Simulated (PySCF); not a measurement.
Nuclear quadrupole coupling in `C[C@H](N[SiH2][SiH3])C(F)F`

Species: C3H11F2NSi2.
Cartesian coordinates in Å at the GFN2-xTB level; atoms count from 1:
```
atom  x, y, z in Å
C1    -1.706   -1.123    1.351
C2    -1.163   -0.491    0.071
N3     0.176   -0.008    0.255
Si4    1.339    0.136   -1.010
Si5    3.354    0.517    0.032
C6    -2.087    0.645   -0.395
F7    -2.230    1.581    0.577
F8    -3.333    0.191   -0.672
H9    -1.054   -1.936    1.658
H10   -2.708   -1.511    1.184
H11   -1.745   -0.381    2.145
H12   -1.146   -1.229   -0.737
H13    0.233    0.621    1.042
H14    0.978    1.155   -2.021
H15    1.217   -1.143   -1.724
H16    4.370    0.886   -0.957
H17    3.874   -0.657    0.738
H18    3.323    1.603    1.018
H19   -1.701    1.153   -1.291
```

Field gradients from the PBE0/pcSseg-1 density (PySCF, non-relativistic), principal values in atomic units, ordered |Vxx| ≤ |Vyy| ≤ |Vzz|:

| atom | Vxx | Vyy | Vzz |
| --- | --- | --- | --- |
| N3 | 0.3256 | 0.7076 | -1.0332 |

**Question.** Find the asymmetry η = (Vxx − Vyy)/Vzz and the couplings χ = eQV/h (234.96 MHz × Q in barn × V in au), with Q(14N) = 0.02044 b.

**Answer.** 
```json
{"atom": "N3", "environment": "silicon-bound nitrogen", "nucleus": "14N", "η": "0.37", "χzz (MHz)": "-4.962", "χxx (MHz)": "1.564", "χyy (MHz)": "3.398"}
```

The tensor is traceless: Vxx + Vyy + Vzz = 0.

**Question.** What is Vzz at N3 in SI units (1 au = 9.71736 × 10²¹ V/m²)?

**Answer.** -1.0332 au = -10.040 × 10²¹ V/m².

**Question.** And the gradient at the other heavy atoms, for which no coupling is worked out here?

**Answer.** 
| atom | environment | Vzz (au) | η |
| --- | --- | --- | --- |
| C1 | methyl carbon | 0.092 | 0.14 |
| C2 | sp3 carbon bound to nitrogen | 0.190 | 0.58 |
| Si4 | SiH2 silicon | 0.286 | 0.23 |
| Si5 | SiH3 silicon | -0.026 | 0.79 |
| C6 | CHF2 carbon | -0.553 | 0.76 |
| F7 | fluorine of a CF2 group | 2.864 | 0.11 |
| F8 | fluorine of a CF2 group | 2.873 | 0.09 |

**Question.** What couplings would deuterons (Q(2H) = 0.00286 b) have in place of the hydrogens, at this geometry?

**Answer.** 
| atom | bonded to | bond length (Å) | Vzz (au) | η | χzz (kHz) |
| --- | --- | --- | --- | --- | --- |
| H9 | C1 | 1.086 | 0.3165 | 0.02 | 213 |
| H10 | C1 | 1.087 | 0.3131 | 0.03 | 210 |
| H11 | C1 | 1.088 | 0.3106 | 0.03 | 209 |
| H12 | C2 | 1.095 | 0.2884 | 0.03 | 194 |
| H13 | N3 | 1.009 | 0.4144 | 0.20 | 278 |
| H14 | Si4 | 1.480 | 0.1493 | 0.04 | 100 |
| H15 | Si4 | 1.470 | 0.1579 | 0.05 | 106 |
| H16 | Si5 | 1.464 | 0.1641 | 0.00 | 110 |
| H17 | Si5 | 1.465 | 0.1635 | 0.01 | 110 |
| H18 | Si5 | 1.468 | 0.1619 | 0.01 | 109 |
| H19 | C6 | 1.100 | 0.2700 | 0.03 | 181 |

One conformer (not necessarily the lowest) at the GFN2-xTB geometry, without solvent, vibrations or thermal averaging. GFN2-xTB bond lengths can be off by several hundredths of an ångström, more for odd bonds, and the gradients follow them. The small basis limits the accuracy of the gradients.

The PBE0/pcSseg-1 NMR shielding run behind this (19 atoms in its input) took 68 s of wall time on one thread of Arm Neoverse N1, with a peak memory of 0.92 GiB. The host was shared with other jobs, which can slow a run.
